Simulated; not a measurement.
Two isomers of CH5FOSSi: A = `C[Si](O)(F)S`, B = `O[SiH](S)CF`.

Computed with an electronic-structure code on PBE0-D4/def2-TZVP structures; ΔE is electronic, products minus reactants. CBS: MP2 limit from def2 TZ/QZ plus the TZ coupled-cluster correction, frozen cores. DFT in def2-TZVPP. B3LYP here is the variant with VWN-RPA as its local correlation; programs differ in this. Each species was taken in one conformer, which may not be the lowest.

Task: Which isomer does CCSD(T)/CBS put lower? Give the gap. (Best estimate.)

Result: the program gave: A, by 274.0 kJ/mol.

Task: Give E(B) − E(A) in kJ/mol with ωB97M-V, r2SCAN-D4, PBE-D4, LDA (SPW92), B3LYP-D4, CCSD(T)/def2-TZVPP, MP2/def2-TZVPP. (Estimate.)

Result: Computed: ωB97M-V 268.4, r2SCAN-D4 270.9, PBE-D4 253.8, LDA (SPW92) 258.6, B3LYP-D4 263.3, CCSD(T)/def2-TZVPP 271.0, MP2/def2-TZVPP 281.6. None reverses the order clearly.

Task: Does the order hold for the free energy at 298.15 K (harmonic terms from PBE0-D4)? (Estimate.)

Result: the program gave: Yes: G(B) − G(A) = +270.6 kJ/mol, for one conformer each.

Largest T1 diagnostic: 0.012.

From PBE to PBE0 (25 % exact exchange), in def2-TZVPP and without D4, E(B) − E(A) moves by +9.2 kJ/mol. At CCSD(T), def2-SVP lies −23.5 kJ/mol from the extrapolated value and def2-TZVPP −3.0 kJ/mol.

Wall times of runs on species here (10 atoms): PBE-D4/def2-TZVPP single point (2 runs), 2.3 to 2.4 s each; CCSD(T)/def2-TZVPP single point (2 runs), 2.3 to 2.5 min each. They ran on 4 threads of Arm Neoverse V1 or Arm Neoverse V2. The hosts were shared, so the times are rough. The program was a development build.
